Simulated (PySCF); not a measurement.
NICS in rings of unrelated molecules.

Probes without a nucleus sit at each ring's centroid and 1 Å off its mean plane on both sides; NICS is minus the shielding there, NICSzz its component along the normal. Level: GIAO PBE0/pcSseg-1 (PySCF, non-relativistic, gas phase) on the GFN2-xTB geometries, one conformer each. Atom numbers follow the mapped SMILES.

Question: Order these rings by mean NICS(1)zz, lowest (most negative) first (ppm).
A. ring C3–C4–C5–C6–S8 in `[N:1]#[C:2][c:3]1[cH:4][cH:5][c:6]([O-:7])[s:8]1` (charge -1)
B. ring P2–C5–C6–S7–C8–C9 in `[CH3:1][P:2]1(=[N:3][SiH3:4])[CH2:5][CH2:6][S:7][CH2:8][CH2:9]1`
C. ring C3–C4–C6–P7–C8 in `[CH3:1][O:2][C:3]1=[C:4]([CH3:5])[CH2:6][PH:7][CH2:8]1`
D. ring C2–C3–P4 in `[CH3:1][C:2]1=[CH:3][P@:4]1(=[O:5])[CH:6]([CH3:7])[CH3:8]`
E. ring C7–C8–C9 in `[CH3:1][O:2][SiH2:3][C:4](=[O:5])[NH:6][CH:7]1[CH2:8][CH2:9]1`
F. ring C4–C5–C6–C7–C8–C9 in `[CH3:1][NH:2][NH:3][c:4]1[cH:5][cH:6][cH:7][cH:8][cH:9]1`
G. ring P2–C3–C4–C5–C7–C8 in `[CH3:1][P:2]1[CH2:3][CH2:4][C:5](=[O:6])[CH2:7][CH2:8]1`

Answer: F (-25.1), E (-21.2), A (-13.4), D (-10.3), C (-1.0), G (3.5), B (4.7).

| SMILES | ring | NICS(0) | NICS(1) | NICS(1)zz | HOMA | rms pucker (Å) | ring atoms with four or more neighbours |
| --- | --- | --- | --- | --- | --- | --- | --- |
| CNNc1ccccc1 | 6-membered carbocycle; formal bonds all aromatic | -8.2 | -10.2 | -25.1 | 0.99 | 0.00 | 0 |
| CO[SiH2]C(=O)NC1CC1 | 3-membered carbocycle; formal bonds all single | -40.7 | -8.0 | -21.2 | – | 0.00 | 3 |
| N#Cc1ccc([O-])s1 | 5-membered ring with S; formal bonds all aromatic | -10.0 | -7.3 | -13.4 | 0.36 | 0.00 | 0 |
| CC1=C[P@]1(=O)C(C)C | 3-membered ring with P; formal bonds 1 double, 2 single | -15.6 | -8.0 | -10.3 | – | 0.00 | 1 |
| COC1=C(C)CPC1 | 5-membered ring with P; formal bonds 1 double, 4 single | -4.8 | -3.5 | -1.0 | – | 0.12 | 2 |
| CP1CCC(=O)CC1 | 6-membered ring with P; formal bonds all single | -1.5 | -2.0 | 3.5 | – | 0.29 | 4 |
| CP1(=N[SiH3])CCSCC1 | 6-membered ring with P and S; formal bonds all single | -2.7 | -2.2 | 4.7 | – | 0.32 | 5 |

NICS(0) gives another order. The isotropic NICS(1) gives another order. HOMA uses Krygowski's 1993 parameters; it is left out where a ring has a four-coordinate atom, a triple bond, no multiple bond or a kind of bond without parameters. NICS(1) and NICS(1)zz are means over the two faces.

Timing: 7 timed runs behind this (PBE0/pcSseg-1 NMR shielding; inputs of 10 to 23 atoms) took 25 s to 3.1 min of wall time each (median 55 s), on one thread of various Arm Neoverse processors (where recorded). Some hosts were shared with other jobs, which can slow a run.
